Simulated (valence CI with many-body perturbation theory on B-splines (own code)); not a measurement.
# At80+: calculated level list

Calculated by configuration interaction combined with many-body perturbation theory (CI+MBPT): three valence electrons over a frozen Dirac-Fock core [He], radial functions for each j: 11 s, 11 p, 10 d, 8 f, 5 g, 2 h, with the one-electron correlation potential Σ1, the two-electron term Σ2, the three-electron term Σ3, Breit, model QED; selected CI, second order for the rest, scaled by the run's own slope (own B-spline code, finite nucleus).

The last digits are not significant, and no measured levels were compared; by estimate large intervals hold to a few tenths of a per cent, small ones and those within an open d or f shell to about a per cent.

Levels 46 to 90 of 208, with energies above the lowest level, (2s^2 2p1/2) J=1/2. "Leading %" is the weight of the configuration and term that name the level; weights of strongly mixed levels are sums over their largest components and can fall short, so below about 35 % the name and the second component can differ from the true leading terms, or belong to a minority configuration. In the jj column 3d3/2^4 stands for four electrons in 3d with j = 3/2. Lifetimes count E1, E2, E3, M1 and M2 decay at the calculated energies, and are blank where another channel may lead or the interval is too uncertain; long ones can be off by a factor of two.

```
No.  Configuration  Term    J  E (eV)  Leading %  Lifetime  Second component                 Leading jj
 46         2s2p3s   ²P°  1/2   17961         90   1.27 fs   10 % 2s2p3s ⁴P°        2s 2p3/2 3s (100 %)
 47         2s2p3p    ⁴P  3/2   17966         45   2.90 fs    27 % 2s2p3p ⁴S     2s 2p3/2 3p1/2 (100 %)
 48         2s2p3p    ²D  5/2   17966         44   1.13 fs    38 % 2s2p3p ⁴D     2s 2p3/2 3p1/2 (100 %)
 49         2s2p3s   ²P°  3/2   17971         82   2.50 fs   18 % 2s2p3s ⁴P°        2s 2p3/2 3s (100 %)
 50         2s2p3p    ²P  1/2   18073         46   1.08 fs    22 % 2s2p3p ²S      2s 2p3/2 3p1/2 (99 %)
 51         2s2p3p    ²D  3/2   18074         61   1.64 fs    20 % 2s2p3p ²P      2s 2p3/2 3p1/2 (99 %)
 52          2p²3s    ⁴P  3/2   18210         88   2.95 fs     10 % 2p²3s ²P      2p1/2 2p3/2 3s (99 %)
 53          2p²3s    ²P  1/2   18222         66   1.44 fs     33 % 2p²3s ⁴P      2p1/2 2p3/2 3s (99 %)
 54          2p²3s    ²D  5/2   18227         65   2.68 fs     34 % 2p²3s ⁴P     2p1/2 2p3/2 3s (100 %)
 55          2p²3s    ²D  3/2   18237         64   1.52 fs     34 % 2p²3s ²P     2p1/2 2p3/2 3s (100 %)
 56          2p²3p   ⁴P°  1/2   18291         49    674 as    28 % 2p²3p ⁴D°  2p1/2 2p3/2 3p1/2 (100 %)
 57          2p²3p   ⁴D°  3/2   18297         54    672 as    23 % 2p²3p ²D°  2p1/2 2p3/2 3p1/2 (100 %)
 58          2p²3p   ²F°  5/2   18309         51    673 as    30 % 2p²3p ²D°  2p1/2 2p3/2 3p1/2 (100 %)
 59          2p²3p   ²P°  3/2   18371         44    716 as    24 % 2p²3p ²D°   2p1/2 2p3/2 3p1/2 (99 %)
 60         2s2p3p    ⁴D  7/2   18763        100   73.1 fs                       2s 2p3/2 3p3/2 (100 %)
 61         2s2p3p    ²P  3/2   18777         55   1.56 fs    32 % 2s2p3p ⁴S     2s 2p3/2 3p3/2 (100 %)
 62         2s2p3p    ⁴P  5/2   18800         53   1.69 fs    42 % 2s2p3p ²D     2s 2p3/2 3p3/2 (100 %)
 63         2s2p3p    ²S  1/2   18806         47    932 as    39 % 2s2p3p ²P     2s 2p3/2 3p3/2 (100 %)
 64         2s2p3d   ⁴D°  5/2   18848         44    320 as   22 % 2s2p3d ²D°     2s 2p3/2 3d3/2 (100 %)
 65         2s2p3d   ⁴D°  3/2   18856         43    293 as   39 % 2s2p3d ⁴P°     2s 2p3/2 3d3/2 (100 %)
 66         2s2p3d   ²F°  7/2   18858         45    341 as   44 % 2s2p3d ⁴F°      2s 2p3/2 3d3/2 (99 %)
 67         2s2p3d   ⁴P°  1/2   18863         82    328 as   16 % 2s2p3d ⁴D°     2s 2p3/2 3d3/2 (100 %)
 68         2s2p3p    ²D  5/2   18882         71   1.92 fs    16 % 2s2p3p ⁴D     2s 2p3/2 3p3/2 (100 %)
 69         2s2p3p    ²P  3/2   18905         57   2.11 fs    29 % 2s2p3p ²D     2s 2p3/2 3p3/2 (100 %)
 70         2s2p3p    ²S  1/2   18910         59   14.0 fs    20 % 2s2p3p ²P     2s 2p3/2 3p3/2 (100 %)
 71         2s2p3d   ²D°  3/2   18958         62    306 as   13 % 2s2p3d ⁴F°      2s 2p3/2 3d3/2 (97 %)
 72         2s2p3d   ²F°  5/2   18963         68    333 as   15 % 2s2p3d ⁴F°     2s 2p3/2 3d3/2 (100 %)
 73         2s2p3d   ²P°  1/2   18975         72    285 as   24 % 2s2p3d ⁴D°      2s 2p3/2 3d3/2 (99 %)
 74         2s2p3d   ⁴F°  9/2   19036        100   1.45 ps                       2s 2p3/2 3d5/2 (100 %)
 75         2s2p3d   ²D°  5/2   19065         41    396 as   33 % 2s2p3d ⁴P°      2s 2p3/2 3d5/2 (98 %)
 76         2s2p3d   ⁴D°  7/2   19071         51    266 as   39 % 2s2p3d ²F°      2s 2p3/2 3d5/2 (97 %)
 77         2s2p3d   ²D°  3/2   19081         37    415 as   35 % 2s2p3d ²P°      2s 2p3/2 3d5/2 (91 %)
 78         2s2p3d   ²P°  1/2   19101         70    381 as    7 % 2s2p3d ⁴D°      2s 2p3/2 3d5/2 (83 %)
 79          2p²3p   ⁴D°  5/2   19119         51   1.29 fs    35 % 2p²3p ⁴P°   2p1/2 2p3/2 3p3/2 (99 %)
 80          2p²3p   ²P°  1/2   19129         32    867 as    25 % 2p²3p ⁴P°   2p1/2 2p3/2 3p3/2 (84 %)
 81          2p²3p   ²F°  7/2   19131         56    969 as    29 % 2p²3p ⁴D°   2p1/2 2p3/2 3p3/2 (84 %)
 82          2p²3p   ²D°  3/2   19133         49   1.08 fs    17 % 2p²3p ²P°   2p1/2 2p3/2 3p3/2 (93 %)
 83          2p²3p   ⁴S°  3/2   19162         34   1.23 fs    28 % 2p²3p ²D°   2p1/2 2p3/2 3p3/2 (99 %)
 84         2s2p3d   ²F°  7/2   19165         61   1.32 fs   13 % 2s2p3d ⁴F°      2s 2p3/2 3d5/2 (86 %)
 85          2p²3p   ²D°  5/2   19166         47    605 as   19 % 2s2p3d ²D°   2p1/2 2p3/2 3p3/2 (70 %)
 86         2s2p3d   ²P°  3/2   19184         70    353 as    9 % 2s2p3d ⁴D°      2s 2p3/2 3d5/2 (99 %)
 87         2s2p3d   ²D°  5/2   19186         42    306 as    19 % 2p²3p ²D°      2s 2p3/2 3d5/2 (71 %)
 88          2p²3d    ⁴F  5/2   19190         52   2.44 fs     39 % 2p²3d ²F  2p1/2 2p3/2 3d3/2 (100 %)
 89          2p²3d    ⁴F  3/2   19190         43    948 as     25 % 2p²3d ²P  2p1/2 2p3/2 3d3/2 (100 %)
 90          2p²3d    ⁴D  1/2   19199         78   1.63 fs     15 % 2p²3d ²P  2p1/2 2p3/2 3d3/2 (100 %)
```

Cost: the run behind this needed 77 s on one thread of Arm Neoverse V2. The host was shared with other jobs.
